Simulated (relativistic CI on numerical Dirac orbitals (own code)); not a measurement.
Energy levels of Ts⁶⁹⁺

Calculated at this level of theory: Dirac-Coulomb-Breit CI, orbitals from a KLI potential per configuration, model QED, unscaled Slater integrals (own radial code, finite nucleus).

CI space (outside the closed core [Ar] 3d10): 4s²4p⁶4d¹⁰4f², 4s²4p⁶4d⁹4f³, 4s²4p⁶4d¹⁰4f5s, 4s²4p⁵4d¹⁰4f³, 4s²4p⁶4d¹⁰5s², 4s²4p⁶4d¹⁰4f5p, 4s²4p⁶4d⁹4f²5s, 4s4p⁶4d¹⁰4f³, 4s²4p⁶4d¹⁰5s5p, 4s²4p⁶4d¹⁰4f5d, 4s²4p⁶4d⁹4f²5p, 4s²4p⁶4d¹⁰4f5f, 4s²4p⁶4d¹⁰4f5g, 4s²4p⁶4d¹⁰5p5d, 4s²4p⁵4d¹⁰4f²5s, 4s²4p⁶4d¹⁰4f6s, 4s²4p⁶4d¹⁰4f6p, 4s²4p⁶4d¹⁰4f6d, 4s²4p⁶4d¹⁰4f6g, 4s4p⁶4d¹⁰4f5s², 4s²4p⁶4d¹⁰4f7s, 4s²4p⁶4d¹⁰5s5d, 4s²4p⁶4d⁹5s²5d, 4s²4p⁶4d¹⁰5p², 4s²4p⁶4d⁹5s5p², 4s²4p⁶4d¹⁰5d², 4s²4p⁶4d⁹5s5d². Double excitations out of closed p, d and f shells are left out; levels of such configurations are missing from the list, as are those of other unlisted configurations, and high levels can miss mixing partners.

The lowest level is 4s²4p⁶4d¹⁰4f² ³H4, with 77 % of that term; Hund's rules for 4s²4p⁶4d¹⁰4f² give ³H with J = 4, in agreement.

| No. | Configuration | Term | J | E (Ry) | % | Landé g | jj configuration (%) |
| --- | --- | --- | --- | --- | --- | --- | --- |
| 1 | 4s²4p⁶4d¹⁰4f² | ³H | 4 | 0.0000 | 77 | 0.838 | 4f5/2^2 (100) |
| 2 | 4s²4p⁶4d¹⁰4f² | ³F | 2 | 0.5421 | 63 | 0.807 | 4f5/2^2 (99) |
| 3 | 4s²4p⁶4d¹⁰4f² | ³P | 0 | 1.9484 | 66 |  | 4f5/2^2 (99) |
| 4 | 4s²4p⁶4d¹⁰4f² | ³H | 5 | 4.1877 | 100 | 1.021 | 4f5/2 4f7/2 (100) |
| 5 | 4s²4p⁶4d¹⁰4f² | ¹G | 4 | 4.4440 | 42 | 1.044 | 4f5/2 4f7/2 (100) |
| 6 | 4s²4p⁶4d¹⁰4f² | ³F | 3 | 4.4976 | 100 | 1.071 | 4f5/2 4f7/2 (100) |
| 7 | 4s²4p⁶4d¹⁰4f² | ¹I | 6 | 5.1199 | 76 | 1.027 | 4f5/2 4f7/2 (99) |
| 8 | 4s²4p⁶4d¹⁰4f² | ³P | 2 | 5.1524 | 53 | 1.158 | 4f5/2 4f7/2 (99) |
| 9 | 4s²4p⁶4d¹⁰4f² | ³P | 1 | 5.5566 | 100 | 1.489 | 4f5/2 4f7/2 (100) |
| 10 | 4s²4p⁶4d¹⁰4f² | ³H | 6 | 8.6675 | 76 | 1.115 | 4f7/2^2 (99) |
| 11 | 4s²4p⁶4d¹⁰4f² | ³F | 4 | 8.7744 | 59 | 1.130 | 4f7/2^2 (100) |
| 12 | 4s²4p⁶4d¹⁰4f² | ¹D | 2 | 9.5315 | 49 | 1.165 | 4f7/2^2 (100) |
| 13 | 4s²4p⁶4d¹⁰4f² | ¹S | 0 | 10.9049 | 66 |  | 4f7/2^2 (99) |
| 14 | 4s²4p⁶4d⁹4f³ | ³G° | 4 | 30.8173 | 22 | 0.911 | 4d5/2^5 4f5/2^3 (99) |
| 15 | 4s²4p⁶4d⁹4f³ | ⁵H° | 3 | 30.9843 | 34 | 0.759 | 4d5/2^5 4f5/2^3 (96) |
| 16 | 4s²4p⁶4d⁹4f³ | ⁵G° | 2 | 31.0673 | 60 | 0.485 | 4d5/2^5 4f5/2^3 (97) |
| 17 | 4s²4p⁶4d⁹4f³ | ³H° | 5 | 31.1012 | 23 | 0.931 | 4d5/2^5 4f5/2^3 (98) |
| 18 | 4s²4p⁶4d⁹4f³ | ³L° | 7 | 31.2927 | 33 | 0.953 | 4d5/2^5 4f5/2^3 (99) |
| 19 | 4s²4p⁶4d⁹4f³ | ³K° | 6 | 31.3065 | 25 | 0.943 | 4d5/2^5 4f5/2^3 (99) |
| 20 | 4s²4p⁶4d⁹4f³ | ³D° | 2 | 31.4538 | 29 | 1.137 | 4d5/2^5 4f5/2^3 (98) |
| 21 | 4s²4p⁶4d⁹4f³ | ³P° | 1 | 31.6724 | 28 | 1.256 | 4d5/2^5 4f5/2^3 (97) |
| 22 | 4s²4p⁶4d⁹4f³ | ³G° | 4 | 31.8375 | 27 | 1.028 | 4d5/2^5 4f5/2^3 (98) |
| 23 | 4s²4p⁶4d⁹4f³ | ³F° | 3 | 32.0435 | 26 | 1.092 | 4d5/2^5 4f5/2^3 (98) |
| 24 | 4s²4p⁶4d⁹4f³ | ³P° | 0 | 32.3489 | 49 |  | 4d5/2^5 4f5/2^3 (97) |
| 25 | 4s²4p⁶4d⁹4f³ | ³F° | 3 | 32.7872 | 24 | 1.020 | 4d5/2^5 4f5/2^3 (97) |
| 26 | 4s²4p⁶4d⁹4f³ | ³H° | 5 | 32.8325 | 25 | 1.004 | 4d5/2^5 4f5/2^3 (98) |
| 27 | 4s²4p⁶4d⁹4f³ | ³P° | 1 | 32.9799 | 25 | 1.298 | 4d5/2^5 4f5/2^3 (96) |
| 28 | 4s²4p⁶4d⁹4f³ | ³D° | 2 | 33.0947 | 23 | 1.078 | 4d5/2^5 4f5/2^3 (97) |
| 29 | 4s²4p⁶4d⁹4f³ | ³G° | 4 | 33.1528 | 23 | 1.012 | 4d5/2^5 4f5/2^3 (98) |
| 30 | 4s²4p⁶4d⁹4f³ | ⁵H° | 5 | 34.7991 | 39 | 1.071 | 4d5/2^5 4f5/2^2 4f7/2 (99) |

Energies count from the lowest computed level; ° marks odd parity. Filled j subshells are mostly left out of the jj labels.

The mean weight of the leading LS term, summed over parents, in these 30 levels is 48 %, and that of the leading jj configuration (from the same eigenvectors) 98 %, so jj coupling describes them better and the LS labels are nominal.

At this charge energies of transitions that change n are usually good to better than 1 %, and those within a shell (Δn = 0) to a few per cent.

LS names give the leading component of a level, which can be under half, so a name can repeat, a term be missing and a line seem to break the LS rules.

Time and hardware: the run behind this took 4.2 s of wall time on one thread of Intel Xeon Platinum 8223CL (Skylake/Cascade Lake). The host was shared, so the time is rough.
